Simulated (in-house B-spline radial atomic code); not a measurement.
Spin-orbit splittings of orbital energies (j = l + 1/2 less j = l - 1/2) and ratios of mean radii (lower j over upper j) along the 78-electron series, configuration [Xe] 4f14 5d10. Computed with a B-spline radial code for spherical atoms: Dirac-Hartree-Fock, average of the configuration, finite nuclei.

| ion | Z | splitting of 5d (eV) | radius ratio of 5d | splitting of 4d (eV) | radius ratio of 4d | splitting of 5p (eV) | radius ratio of 5p |
| --- | --- | --- | --- | --- | --- | --- | --- |
| Cf20+ | 98 | 14.995 | 0.9721 | 61.623 | 0.96734 | 91.618 | 0.90217 |
| Es21+ | 99 | 16.179 | 0.97185 | 65.089 | 0.96678 | 98.681 | 0.90042 |
| Fm22+ | 100 | 17.423 | 0.97157 | 68.705 | 0.96622 | 106.18 | 0.8986 |
| Md23+ | 101 | 18.731 | 0.97128 | 72.475 | 0.96564 | 114.14 | 0.8967 |
| No24+ | 102 | 20.103 | 0.97098 | 76.403 | 0.96506 | 122.58 | 0.89472 |
| Lr25+ | 103 | 21.543 | 0.97065 | 80.495 | 0.96447 | 131.54 | 0.89267 |

Q: With what power of Z does the column «splitting of 4d (eV)» change over this range?

A: A fit of the logarithm of its size against log Z from Z = 98 to 103 has slope 5.37. An unscreened hydrogenic electron would give 4 at low Z; screening makes the apparent power larger near the neutral end, and relativity raises it again at high Z.

Time and hardware: 6 timed runs behind this took 0.73 to 1.3 s of wall time each (median 1.1 s), on one thread (processor not recorded).
